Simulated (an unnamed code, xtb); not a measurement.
## Redistribution: CBrCl2F + C4H7F → CHBrCl2 + C4H6F2

Species: CBrCl2F (bromodichlorofluoromethane) `FC(Cl)(Cl)Br`, singlet; C4H7F `FC1CCC1`, singlet; CHBrCl2 (bromodichloromethane) `ClC(Cl)Br`, singlet; C4H6F2 `FC1CCC1F`, singlet. The partners trade F for H; both sit on C, so the bond types are kept.

Shapes, held fixed at every level: PBE0-D4/def2-TZVP. Programs: unnamed code, xtb 6.7.1. The zero-point and thermal change to 298 K, harmonic and unscaled (PBE0-D4/def2-TZVP), is +2.6 kJ/mol.

Q: Estimate ΔH(298 K) of this reaction.

A: The highest level, CCSD(T)/def2-TZVPP, gives ΔH(298 K) = -17.8 kJ/mol; the levels span -28.2 to +29.6. They disagree on the sign: 1 of 8 are positive. The column of differences is taken from that level and isn't an error. No measured value is set beside it here. Relativity is left out for Br unless named. Correlated rows may include outer-core shells of Br, which these sets cover unevenly.

```json
{"level": "GFN0-xTB", "kind": "semi-empirical", "ΔH(298 K) (kJ/mol)": "+29.6", "less CCSD(T)/def2-TZVPP": "+47.4"}
{"level": "HF/def2-SVP", "kind": "Hartree–Fock", "ΔH(298 K) (kJ/mol)": "-28.2", "less CCSD(T)/def2-TZVPP": "-10.4"}
{"level": "r2SCAN0-D4/def2-TZVPP", "kind": "global hybrid", "ΔH(298 K) (kJ/mol)": "-14.3", "less CCSD(T)/def2-TZVPP": "+3.5"}
{"level": "wB97M-V/def2-TZVPP", "kind": "range-separated hybrid", "ΔH(298 K) (kJ/mol)": "-13.4", "less CCSD(T)/def2-TZVPP": "+4.4"}
{"level": "MP2/def2-TZVPP", "kind": "perturbation theory", "ΔH(298 K) (kJ/mol)": "-15.4", "less CCSD(T)/def2-TZVPP": "+2.4"}
{"level": "CCSD(T)/def2-SVP", "kind": "coupled cluster or CI", "ΔH(298 K) (kJ/mol)": "-8.3", "less CCSD(T)/def2-TZVPP": "+9.5"}
{"level": "CCSD/def2-SVP", "kind": "coupled cluster or CI", "ΔH(298 K) (kJ/mol)": "-11.4", "less CCSD(T)/def2-TZVPP": "+6.4"}
{"level": "CCSD(T)/def2-TZVPP", "kind": "coupled cluster or CI", "ΔH(298 K) (kJ/mol)": "-17.8", "less CCSD(T)/def2-TZVPP": "0.0"}
```

Timing: PBE0-D4/def2-TZVP vibrational analysis in the unnamed code (4 runs, 5 to 12 atoms), 30 to 68 s each on 4 threads. Each time covers all that its run computed. Some hosts were shared, and the unnamed code was a development build.
